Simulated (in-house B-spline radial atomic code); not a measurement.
Ionisation energies along the 17-electron series, configuration 1s2 2s2 2p6 3s2 3p1/2(2) 3p3/2(3), as differences of self-consistent energies. Dirac energy differences include first-order Breit, QED and recoil terms. NIST's values go from ground level to ground level; the uncertainty of those that are theory runs from under 0.1 % in few-electron ions to several per cent in heavy many-electron ones. Computed with a B-spline radial code for spherical atoms: Dirac-Hartree-Fock, jj configuration that fills j = l - 1/2 first, finite nuclei.

A number in brackets counts the electrons of a j subshell.

```tsv
ion	configuration after	ionisation energy (eV)	IE/(q+1)² (eV)	-ε less Coulomb ΔSCF (eV)	Breit and QED recoil part (eV)	tabulated value (eV)	tabulated kind	computed minus tabulated (eV)
No85+	[Ne] 3s2 3p1/2(2) 3p3/2(2)	12605.1	1.7043	0.97494	-19.745	12600	tabulated theory	5
Lr86+	[Ne] 3s2 3p1/2(2) 3p3/2(2)	?	?	?	?	?	tabulated theory	?
Rf87+	[Ne] 3s2 3p1/2(2) 3p3/2(2)	13194.5	1.7038	0.97826	-21.128	13190	tabulated theory	5
Db88+	[Ne] 3s2 3p1/2(2) 3p3/2(2)	?	?	?	?	?	tabulated theory	?
Sg89+	[Ne] 3s2 3p1/2(2) 3p3/2(2)	13798.7	1.7035	0.98152	-22.579	13800	tabulated theory	-1
Bh90+	[Ne] 3s2 3p1/2(2) 3p3/2(2)	14106.5	1.7035	0.98311	-23.331	14100	tabulated theory	6
Hs91+	[Ne] 3s2 3p1/2(2) 3p3/2(2)	14418.0	1.7034	0.98468	-24.102	14400	tabulated theory	18
Mt92+	[Ne] 3s2 3p1/2(2) 3p3/2(2)	14733.2	1.7035	0.98623	-24.891	14700	tabulated theory	33
Ds93+	[Ne] 3s2 3p1/2(2) 3p3/2(2)	15052.3	1.7035	0.98773	-25.699	15000	tabulated theory	52
```

(1) Fill in the row of Lr86+.

(2) Fill in the row of Db88+.

Results:

(1) ionisation energy (eV): 12898.0; IE/(q+1)² (eV): 1.7041; -ε less Coulomb ΔSCF (eV): 0.97661; Breit and QED recoil part (eV): -20.428; tabulated value (eV): 12890; computed minus tabulated (eV): 8.

(2) ionisation energy (eV): 13494.8; IE/(q+1)² (eV): 1.7037; -ε less Coulomb ΔSCF (eV): 0.9799; Breit and QED recoil part (eV): -21.845; tabulated value (eV): 13500; computed minus tabulated (eV): -5.

Timing: 18 timed runs behind this needed 0.14 to 0.77 s of wall time each (median 0.22 s), on one thread (processor not recorded).
